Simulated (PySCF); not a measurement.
Lowest empty level (eV) of eight boron compounds: PBE beside M06-2X, computed with PySCF for isolated molecules in the bases named; differences from unrounded values. The eight are the first of their class met in an unordered collection, after screening for sound electronic states; none was chosen by its value. Each molecule has one DFT geometry for both levels.

| molecule | basis | M06-2X |
|---|---|---|
| C3H6BFO, SMILES C=CCB(O)F | def2-TZVP | 0.58 |
| B(H)(Cl)2(MeCN) (C2H4BCl2N), SMILES CC#N.ClBCl (of its parts, which are bonded in the computed structure), neutral, multiplicity 1 | def2-TZVP | -0.32 |
| B(H)(OH)(NMe2) (C2H8BNO), SMILES CN(C)BO | def2-TZVP | 1.34 |
| B(Br)2(Me) (CH3BBr2), SMILES BrB(C)Br | def2-TZVP | -0.75 |
| B(Cl)(vinyl)(NH2) (C2H5BClN), SMILES C=CB(N)Cl | def2-TZVP | -0.10 |
| B(F)(NHMe)(OMe) (C2H7BFNO), SMILES CNB(F)OC | def2-TZVP | 1.26 |
| B(H)(Cl)(NMe2) (C2H7BClN), SMILES CN(C)BCl | def2-TZVP | 0.97 |
| B(Me)(vinyl)(OH) (C3H7BO), SMILES C=CB(C)O | def2-TZVP | 0.03 |

### Question
Estimate the PBE values and say how PBE differs from M06-2X over the set. (An estimate is asked for; the answer gives what the named calculation found.)

### Answer

```json
[
 {"molecule": "C3H6BFO, SMILES C=CCB(O)F", "PBE": "-1.28", "difference": "-1.86"},
 {"molecule": "B(H)(Cl)2(MeCN) (C2H4BCl2N), SMILES CC#N.ClBCl (of its parts, which are bonded in the computed structure), neutral, multiplicity 1", "PBE": "-2.33", "difference": "-2.02"},
 {"molecule": "B(H)(OH)(NMe2) (C2H8BNO), SMILES CN(C)BO", "PBE": "-0.13", "difference": "-1.47"},
 {"molecule": "B(Br)2(Me) (CH3BBr2), SMILES BrB(C)Br", "PBE": "-2.48", "difference": "-1.73"},
 {"molecule": "B(Cl)(vinyl)(NH2) (C2H5BClN), SMILES C=CB(N)Cl", "PBE": "-1.93", "difference": "-1.83"},
 {"molecule": "B(F)(NHMe)(OMe) (C2H7BFNO), SMILES CNB(F)OC", "PBE": "-0.05", "difference": "-1.31"},
 {"molecule": "B(H)(Cl)(NMe2) (C2H7BClN), SMILES CN(C)BCl", "PBE": "-0.78", "difference": "-1.75"},
 {"molecule": "B(Me)(vinyl)(OH) (C3H7BO), SMILES C=CB(C)O", "PBE": "-1.87", "difference": "-1.90"}
]
```
PBE lies below M06-2X in 8 and above it in 0 of the eight; the mean signed difference is -1.73 and the largest -2.02 eV.
